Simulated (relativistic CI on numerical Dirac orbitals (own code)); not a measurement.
**No⁵⁴⁺: computed level list**

Calculated at this level of theory: Dirac-Coulomb-Breit CI, orbitals from a KLI potential per configuration, model QED, unscaled Slater integrals (own radial code, finite nucleus).

Configuration list (outside the closed core [Ar] 3d10): 4s2 4p6 4d10 4f2, 4s2 4p6 4d9 4f3, 4s2 4p5 4d10 4f3, 4s2 4p6 4d10 4f 5s, 4s2 4p6 4d10 4f 5p, 4s 4p6 4d10 4f3, 4s2 4p6 4d10 5s2, 4s2 4p6 4d9 4f2 5s, 4s2 4p6 4d10 4f 5d, 4s2 4p6 4d10 5s 5p, 4s2 4p6 4d9 4f 5s2, 4s2 4p6 4d10 5p2, 4s2 4p6 4d9 4f2 5p, 4s2 4p6 4d10 5s 5d, 4s2 4p6 4d10 4f 5f, 4p6 4d10 4f4. Levels of other configurations are missing.

The lowest level is 4s2 4p6 4d10 4f2 3H_4, with 79 % of that term; Hund's rules for 4s2 4p6 4d10 4f2 give 3H with J = 4, in agreement.

| No. | Configuration | Term | J | E (eV) | % | Next component (%) |
| --- | --- | --- | --- | --- | --- | --- |
| 1 | 4s2 4p6 4d10 4f2 | 3H | 4 | 0.000 | 79 | 19 1G |
| 2 | 4s2 4p6 4d10 4f2 | 3F | 2 | 5.619 | 67 | 28 1D |
| 3 | 4s2 4p6 4d10 4f2 | 3P | 0 | 20.560 | 72 | 28 1S |
| 4 | 4s2 4p6 4d10 4f2 | 3H | 5 | 26.449 | 100 |  |
| 5 | 4s2 4p6 4d10 4f2 | 1G | 4 | 29.271 | 43 | 39 3F |
| 6 | 4s2 4p6 4d10 4f2 | 3F | 3 | 29.716 | 100 |  |
| 7 | 4s2 4p6 4d10 4f2 | 1I | 6 | 36.332 | 66 | 34 3H |
| 8 | 4s2 4p6 4d10 4f2 | 3P | 2 | 37.007 | 51 | 25 3F |
| 9 | 4s2 4p6 4d10 4f2 | 3P | 1 | 41.184 | 100 |  |
| 10 | 4s2 4p6 4d10 4f2 | 3H | 6 | 56.674 | 66 | 34 1I |
| 11 | 4s2 4p6 4d10 4f2 | 3F | 4 | 57.166 | 59 | 38 1G |
| 12 | 4s2 4p6 4d10 4f2 | 1D | 2 | 65.505 | 47 | 45 3P |
| 13 | 4s2 4p6 4d10 4f2 | 1S | 0 | 80.994 | 72 | 28 3P |
| 14 | 4d9 4f3(4I°) | 5H° | 4 | 340.795 | 24 | 21 3G° |
| 15 | 4d9 4f3(4I°) | 5H° | 3 | 341.810 | 38 | 23 3G° |
| 16 | 4d9 4f3(4I°) | 5G° | 2 | 342.964 | 68 | 27 3F° |
| 17 | 4d9 4f3(2H°) | 3H° | 5 | 344.036 | 22 | 21 5I° |
| 18 | 4d9 4f3(4I°) | 3L° | 7 | 346.721 | 35 | 20 3K° |
| 19 | 4d9 4f3(4I°) | 3K° | 6 | 346.789 | 24 | 22 3I° |
| 20 | 4d9 4f3(2D°) | 3D° | 2 | 347.403 | 28 | 18 3P° |
| 21 | 4d9 4f3(2D°) | 3P° | 1 | 349.570 | 25 | 23 5D° |
| 22 | 4d9 4f3(2D°) | 3G° | 4 | 351.974 | 26 | 19 3F° |
| 23 | 4d9 4f3(2D°) | 3F° | 3 | 354.096 | 25 | 23 3D° |
| 24 | 4d9 4f3(4G°) | 5D° | 0 | 356.437 | 55 | 40 3P° |
| 25 | 4d9 4f3(4G°) | 5G° | 3 | 361.766 | 22 | 22 3F° |
| 26 | 4d9 4f3(2F°) | 3H° | 5 | 362.684 | 24 | 16 3I° |
| 27 | 4d9 4f3(4G°) | 5D° | 1 | 363.704 | 23 | 22 3P° |
| 28 | 4d9 4f3(2F°) | 3D° | 2 | 365.083 | 20 | 17 5F° |
| 29 | 4d9 4f3(4I°) | 5H° | 5 | 365.186 | 38 | 18 5G° |
| 30 | 4s2 4p6 4d9 4f3 | 3H° | 4 | 366.273 | 21 | 20 3G° |
| 31 | 4d9 4f3(2G°) | 3F° | 4 | 367.647 | 21 | 17 5D° |
| 32 | 4d9 4f3(4I°) | 5I° | 6 | 368.245 | 37 | 25 5H° |
| 33 | 4d9 4f3(4F°) | 5D° | 3 | 368.449 | 25 | 18 5F° |
| 34 | 4d9 4f3(4I°) | 5L° | 8 | 368.668 | 48 | 28 3L° |
| 35 | 4d9 4f3(4I°) | 5G° | 3 | 368.868 | 38 | 20 3G° |
| 36 | 4d9 4f3(2K°) | 3H° | 4 | 368.876 | 36 | 31 5G° |
| 37 | 4d9 4f3(4I°) | 5K° | 7 | 369.906 | 42 | 16 3I° |
| 38 | 4d9 4f3(4I°) | 3I° | 5 | 371.580 | 31 | 24 3G° |
| 39 | 4d9 4f3(4G°) | 5D° | 2 | 372.402 | 33 | 20 5P° |
| 40 | 4d9 4f3(2G°) | 3F° | 3 | 373.040 | 32 | 20 3D° |
| 41 | 4d9 4f3(2K°) | 3H° | 4 | 373.382 | 27 | 22 1G° |
| 42 | 4d9 4f3(4F°) | 5G° | 5 | 373.748 | 30 | 21 3H° |
| 43 | 4d9 4f3(2K°) | 3M° | 9 | 373.753 | 33 | 23 5L° |
| 44 | 4d9 4f3(2G°) | 3H° | 6 | 374.053 | 31 | 23 3K° |
| 45 | 4d9 4f3(4F°) | 3F° | 2 | 374.489 | 27 | 16 5S° |

Energies count from the lowest computed level; ° marks odd parity. Percentages are summed over parent terms; the parents shown are those of the largest component, closed shells are left out there.

The mean weight of the leading LS term, summed over parents, in these 45 levels is 43 %, and that of the leading jj configuration (from the same eigenvectors) 95 %, so jj coupling describes them better and the LS labels are nominal.

At this charge energies of transitions that change n are usually good to better than 1 %, and those within a shell (Δn = 0) to a few per cent.

LS names give the leading component of a level, which can be under half, so a name can repeat, a term be missing and a line seem to break the LS rules.

The calculation behind this needed 1.4 s on one thread (processor not recorded).
